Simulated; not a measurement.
The structure below was handed to an optimiser as a first guess. C3H7Al (intended: SMILES C=[CH][AlH][CH3]), bond Al3-H8 stretched by 0.5 A.

```xyz
11

C      1.8037    -0.7757     0.4244
C      1.4911     0.4236    -0.0660
Al    -0.3831     0.9468    -0.3963
C     -1.8559    -0.3312     0.0054
H      1.0326    -1.5035     0.6577
H      2.8426    -1.0372     0.5963
H      2.2763     1.1374    -0.2929
H     -0.8227     2.8456    -1.1690
H     -1.7207    -1.2508    -0.6001
H     -1.8334    -0.5918     1.0835
H     -2.8305     0.1369    -0.2431
```
Charge 0, spin multiplicity 1.

The numbers are results of PBE/def2-TZVP, restricted, not measurements.

After 9 energy evaluations the energy has fallen by 20.1 kcal/mol and the intended bonds are there. Against the start: Newly counted as bonds: Al3–H8 (2.10 → 1.60 Å). The end point (Cs): first-order saddle, 48i cm⁻¹. The lowest imaginary mode moves mainly H10, H9, H11. The symmetry of the start probably held the run here.
Pushed off the saddle, the structure relaxes by a further 0.14 kcal/mol and now the bonds are those of the previous point (now against before: another conformation, C–Al–C–H torsions 0/121/122/180° against 59/180°). The end point (Cs): minimum.

Final geometry:
```xyz
11

C      1.8264    -0.7739     0.2445
C      1.4685     0.4798    -0.0903
Al    -0.4042     1.0211    -0.2731
C     -1.8595    -0.2632     0.0291
H      1.0839    -1.5575     0.4329
H      2.8711    -1.0902     0.3499
H      2.2895     1.1909    -0.2569
H     -0.7436     2.5346    -0.6747
H     -1.5186    -1.2726     0.3007
H     -2.5270     0.0923     0.8314
H     -2.4881    -0.3529    -0.8723
```

The multiplicity was held at 1; other spin states were not compared, and one may lie lower. Bonds are judged by distance (1.2 times the sum of covalent radii, 1.32 for bridging hydrogen, 1.5 where pieces are held stiffly; atoms across a flat four-ring of two O, N, S or halogen bridges, and doubly bridged s-block atoms, are not joined).
